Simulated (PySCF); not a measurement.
hydrazine (H4N2), singlet, at a GFN2-xTB geometry; HF/6-31G*, IEF-PCM(water) (PySCF).

Starting point, a job that works:

Input for PySCF:
```python
from pyscf import gto, scf, solvent

mol = gto.M(
    atom='''
N    -0.688713   -0.174638    0.097134
N     0.691898    0.178219    0.061436
H    -1.221083    0.674604    0.262846
H    -1.017069   -0.593363   -0.775231
H     1.231258   -0.663162    0.243803
H     0.984599    0.556853   -0.841410
''',
    basis='6-31g*',
    charge=0,
    spin=0,
    verbose=4,
)

mf = scf.RHF(mol)
mf = mf.PCM()
mf.with_solvent.method = 'IEF-PCM'
mf.with_solvent.eps = 78.3553
mf.kernel()
```

It converges to -111.17971 Eh.

Edit:
```diff
 mf.with_solvent.method = 'IEF-PCM'
-mf.with_solvent.eps = 78.3553
+mf.with_solvent.eps = 'water'
 mf.kernel()
```

Question: What does the program do after this edit?

Answer: Eps was given the solvent's name. The program stops before any SCF cycle: `TypeError: unsupported operand type(s) for -: 'str' and 'float'`.

Edit:
```diff
 mf = scf.RHF(mol)
-mf = mf.PCM()
-mf.with_solvent.method = 'IEF-PCM'
-mf.with_solvent.eps = 78.3553
+mf.PCM()
 mf.kernel()
```

Question: What happens when this is run?

Answer: mf.PCM() returns a new object, which wasn't kept. The run ends without an error, but with the wrong result: -111.16671 Eh against -111.17971 Eh for the correct input (8.16 kcal/mol).

Edit:
```diff
 mf.with_solvent.method = 'IEF-PCM'
-mf.with_solvent.eps = 78.3553
+mf.with_solvent.eps = 1.78
 mf.kernel()
```

Question: Predict the outcome of the edited job.

Answer: The optical dielectric constant of water was typed for the static one. The run ends without an error, but with the wrong result: -111.17089 Eh against -111.17971 Eh for the correct input (5.53 kcal/mol).
